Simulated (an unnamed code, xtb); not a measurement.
## Relative energy of two isomers of C2H10GeOSi

Structure a: `CO[SiH2][CH2][GeH3]`, a singlet. Structure b: `C[SiH2][O][GeH2][CH3]`, a singlet. Both are isolated molecules in the gas phase, relaxed with r2SCAN-D4/def2-SVP, each in the lowest conformer that the search found.

a (Å):

```xyz
15

C     0.4381   -0.6305   -3.3578
C    -1.2232   -0.9693    0.4977
Ge   -0.8314   -1.5388    2.3324
O    -0.3572   -0.6304   -2.1951
Si    0.1794   -1.1702   -0.7098
H     0.7668   -1.6504   -3.6357
H     1.3400    0.0012   -3.2437
H    -0.1570   -0.2261   -4.1913
H     0.5959   -2.6076   -0.8044
H     1.3730   -0.3741   -0.2735
H    -1.5261    0.0919    0.5240
H    -2.0936   -1.5444    0.1372
H    -0.4558   -3.0292    2.3565
H     0.3406   -0.7235    2.9020
H    -2.0675   -1.3217    3.2192
```

b (Å):

```yaml
atoms:
  - { symbol: C, position_ang: [0.8041, -0.8496, -1.4503] }
  - { symbol: C, position_ang: [0.2167, 1.3908, 3.6161] }
  - { symbol: Ge, position_ang: [-1.0294, 1.4796, 2.1269] }
  - { symbol: O, position_ang: [-0.2701, 0.7040, 0.7084] }
  - { symbol: Si, position_ang: [0.0591, -0.8607, 0.2604] }
  - { symbol: H, position_ang: [1.0422, -1.8737, -1.7811] }
  - { symbol: H, position_ang: [0.1058, -0.4075, -2.1785] }
  - { symbol: H, position_ang: [1.7337, -0.2590, -1.4681] }
  - { symbol: H, position_ang: [1.0160, -1.4920, 1.2296] }
  - { symbol: H, position_ang: [-1.1966, -1.6817, 0.2746] }
  - { symbol: H, position_ang: [-2.3428, 0.7321, 2.4353] }
  - { symbol: H, position_ang: [-1.3075, 2.9241, 1.6865] }
  - { symbol: H, position_ang: [0.4242, 0.3432, 3.8805] }
  - { symbol: H, position_ang: [-0.2012, 1.8988, 4.4988] }
  - { symbol: H, position_ang: [1.1638, 1.8793, 3.3436] }
```

Question: Estimate which is lower in electronic energy at CCSD(T)/def2-SVP + ΔMP2/def2-TZVPP, and by roughly how much.

Answer: The CCSD(T)/def2-SVP + ΔMP2/def2-TZVPP calculation puts structure b lower, by 136.9 kJ/mol.

The same difference at several levels:

| level | geometry | E(b) − E(a) (kJ/mol) | departure from the last row (kJ/mol) | job, with rough time for the two |
| --- | --- | --- | --- | --- |
| GFN2-xTB | GFN2-xTB | −92.0 | +44.9 | optimisation |
| HF/STO-3G | GFN2-xTB | −80.6 | +56.4 | single point, 0.42 s |
| r2SCAN-D4/def2-SVP//GFN2-xTB | GFN2-xTB | −129.9 | +7.1 | single point, 3.9 s |
| r2SCAN-D4/def2-SVP | r2SCAN-D4/def2-SVP | −126.7 | +10.2 | optimisation, 50 s |
| HF/def2-SVP | r2SCAN-D4/def2-SVP | −133.2 | +3.8 | part of the CCSD(T) run |
| MP2/def2-SVP | r2SCAN-D4/def2-SVP | −135.6 | +1.3 | part of the CCSD(T) run |
| CCSD(T)/def2-SVP | r2SCAN-D4/def2-SVP | −127.4 | +9.5 | single point |
| CCSD(T)/def2-SVP + ΔMP2/def2-TZVPP | r2SCAN-D4/def2-SVP | −136.9 |  | single point, 68 s |

As drawn, b has 1 Ge–O, 1 C–H in place of 1 C–O, 1 Ge–H.

None of the levels shown reverses the order. The largest departure from CCSD(T)/def2-SVP + ΔMP2/def2-TZVPP is that of HF/STO-3G, 56.4 kJ/mol. The last row adds to CCSD(T) the change of the MP2 difference between the two basis sets, here −9.5 kJ/mol.

With thermal terms from frequencies at re-optimised GFN2-xTB minima (ideal gas, soft modes damped towards free rotors, one conformer each, 298.15 K, 1 atm): the zero-point term adds +0.8 kJ/mol; ΔH is −134.5 and ΔG −138.6 kJ/mol.

The correlated steps freeze 17 core orbitals; the filled d shell of Ge is correlated, in a basis made for valence electrons. Programs: unnamed code, xtb 6.7.1; the last row on 4 threads of Arm Neoverse V1 on a shared host.
